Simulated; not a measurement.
Values are calculated unless marked as measured or tabulated.
The nuclear charge of neutral polonium is varied continuously with 84 electrons held in [Hg] 6p4. Level of theory: Dirac Kohn-Sham, LDA (Slater exchange, Perdew-Wang correlation), spin-unpolarised, spherical densities, finite nucleus; open shells are shared between the two j in proportion to 2j + 1; Fermi nuclear charge, rms radius 5.5628 fm (a radial shooting solver on a logarithmic mesh with Libxc functionals). By the Hellmann-Feynman theorem dE/dZ = E(electron-nucleus)/Z, the electronic potential at the nucleus (averaged over a nucleus of fixed radius).

Z     E (hartree)  E(electron-nucleus)/Z (hartree)   HOMO  e(HOMO) (eV)  <r> HOMO (bohr)
83.8  -22094.5103                         -669.196  6p3/2        -3.685            3.054
84    -22228.6130                         -671.831  6p3/2        -5.167            2.944
84.2  -22363.2430                         -674.470  6p3/2        -6.737            2.849
84.4  -22498.4014                         -677.114  6p3/2        -8.389            2.765
84.6  -22634.0889                         -679.762  6p3/2       -10.115            2.691
84.8  -22770.3067                         -682.416  6p3/2       -11.912            2.623
85    -22907.0557                         -685.075  6p3/2       -13.776            2.561

The central difference of E at Z = 84 is -671.832 hartree, to compare with the third column; the second derivative is -13.2 hartree.

Time and hardware: 7 timed runs behind this took 0.23 to 0.25 s of wall time each (median 0.23 s), on one thread (processor not recorded).
